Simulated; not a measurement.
Reactions of C2H6GeS (`S[CH]1[CH2][GeH2]1`).

Calculated with an electronic-structure code (gas phase, PBE0-D4/def2-TZVP geometries, no zero-point term in ΔE). CBS: MP2 limit from def2 TZ/QZ plus the TZ coupled-cluster correction, frozen cores. This one scheme is used for every species, atoms too. DFT in def2-TZVPP. Open shells (•) are unrestricted, without spin–orbit coupling. Spin–orbit coupling would lower the free atoms: a little for C, S; clearly for Ge. For Ge, Se outer-core shells are correlated without core-valence functions, so the limit isn't a true one: a few kJ/mol of doubt a bond, and 10 to 20 or more in all where bonds break to atoms. Scalar relativity is left out up to krypton. Each species was taken in one conformer, which may not be the lowest.

```tsv
reaction	MP2/CBS(def2) (kJ/mol)	B2PLYP (kJ/mol)	r2SCAN-D4 (kJ/mol)
`S[CH]1[CH2][GeH2]1` + H₂ → `[CH2]1[CH2][GeH2]1` + H₂S	-56	-72	-65
`S[CH]1[CH2][GeH2]1` → 2 C• + Ge• + 6 H• + S•	3357	3262	3329
`S[CH]1[CH2][GeH2]1` → `C[CH]1[S][GeH2]1`	-116	-116	-117
`S[CH]1[CH2][GeH2]1` → `C[C](=S)[GeH3]`	-41	-63	-52
`S[CH]1[CH2][GeH2]1` → `C=[C](S)[GeH3]`	-35	-56	-48
`S[CH]1[CH2][GeH2]1` + H₂Se → `[SeH][CH]1[CH2][GeH2]1` + H₂S	-9	-6	-3
```

Give the CCSD(T)/CBS values in the same order. (Estimate.)

The calculation gave: -65, 3325, -113, -51, -46, -7 kJ/mol.

Largest T1 diagnostic: 0.014, for `C[C](=S)[GeH3]`.

Wall-clock times of runs on species here (2 to 10 atoms): PBE0-D4/def2-TZVPP single point (9 runs), 0.05 to 3.9 s each; CCSD(T)/def2-TZVPP single point (9 runs), 0.1 s to 4.5 min each. They ran on 2 to 4 threads of various AMD EPYC and Arm Neoverse processors (where recorded). Some hosts were shared, and the program was a development build.
